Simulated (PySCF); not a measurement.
Finite-field polarisability of Al⁻ (aluminium, charge -1)

[Ne] 3s2 3p2, high-spin 3P determinant. Calculation: PySCF 2.14, in aug-cc-pwCVTZ (8s7p5d3f, 75 functions); no relativity, point nucleus. Frozen: [Ne]. Energy changes in a uniform field (μhartree):

```csv
axis,F (au),HF,MP2,CCSD,CCSD(T)
x,0.0011,-92.825,-82.487,-89.317,-89.751
x,0.0022,-371.325,-330.220,-357.301,-359.022
y,0.00074,-99.749,-88.031,-92.715,-92.591
y,0.00148,-401.262,-351.905,-371.674,-370.978
```

By symmetry the remaining axis equals y.

(1) Derive α along x at CCSD(T) from the two fields.

(2) And the mean polarisability at each level?

The polarisability of an anion needs two sets of diffuse s and p functions; this basis lacks them, so these values show the method and not the converged property.

## Answers

(1) With ΔE = −αF²/2 − γF⁴/24, α = −(16 ΔE(F) − ΔE(2F))/(6F²) = 148.3 bohr³.

(2) The components xx, yy, zz at CCSD(T) are 148.3, 338.0, 338.0, the third axis being equal by symmetry to one of the two computed. Means: HF 293.6, MP2 259.8, CCSD 274.8, CCSD(T) 274.8 bohr³.
